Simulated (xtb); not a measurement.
Cl₃Te, charge +1, quintet, geometry from GFN2-xTB of the parent state (a higher spin typed on purpose: for a closed-shell molecule this is an excited state).

The xtb input:
```
$ xtb mol.xyz --gfn 2 --chrg 1 --uhf 4 --json

# file mol.xyz
4

Te     0.08225096     0.43564390     0.27167275
Cl     1.90482649    -0.61409172    -0.60663619
Cl    -0.91590711    -1.30425174     1.35407593
Cl    -1.24051054     0.58578566    -1.57843873
```

What is the computed partial charges in atom order (GFN2-xTB run with xtb)?

Te1 0.18, Cl2 0.27, Cl3 0.27, Cl4 0.27

Predict the total energy from GFN2-xTB.

-15.992071 Ha
